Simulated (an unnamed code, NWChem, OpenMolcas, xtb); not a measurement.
# Ligand exchange: C3H7F + GeH3(SH) → C3H8S + GeH3F

Species: C3H7F (1-fluoropropane) `CCCF`, singlet; GeH3(SH), singlet; C3H8S `CCCS`, singlet; GeH3F (fluorogermane) `[F][GeH3]`, singlet. The partners trade F for SH: C–F and Ge–SH bonds give way to C–SH and Ge–F.

Shapes, held fixed at every level: PBE0-D4/def2-TZVP. Flexible molecules stand in one conformer, not always the lowest. Programs: unnamed code, NWChem 7.3.0, OpenMolcas 26.06, xtb 6.7.1, xtb 6.7.1 later snapshot. A level may come from different programs for different species; with the same settings they agree closely. Electronic energies: no zero-point or thermal term.

| level | kind | ΔE (kJ/mol) |
| --- | --- | --- |
| GFN1-xTB | semi-empirical | +90.5 |
| HF/STO-3G | Hartree–Fock | +46.0 |
| HF/3-21G | Hartree–Fock | -59.7 |
| HF/def2-SVP | Hartree–Fock | -18.7 |
| B3LYP/6-31G* (spherical functions) | global hybrid | -22.2 |
| PBE0/def2-SVP | global hybrid | -18.3 |

PBE0/def2-SVP gives ΔE = -18.3 kJ/mol; the levels span -59.7 to +90.5. They disagree on the sign: 2 of 6 are positive. GFN1-xTB strays far from the other rows. The median of the levels is -18.5. No measured value is set beside it here. Relativity is left out for Ge. Rows in sets without polarisation functions are far from converged.

The unnamed code was a development build.
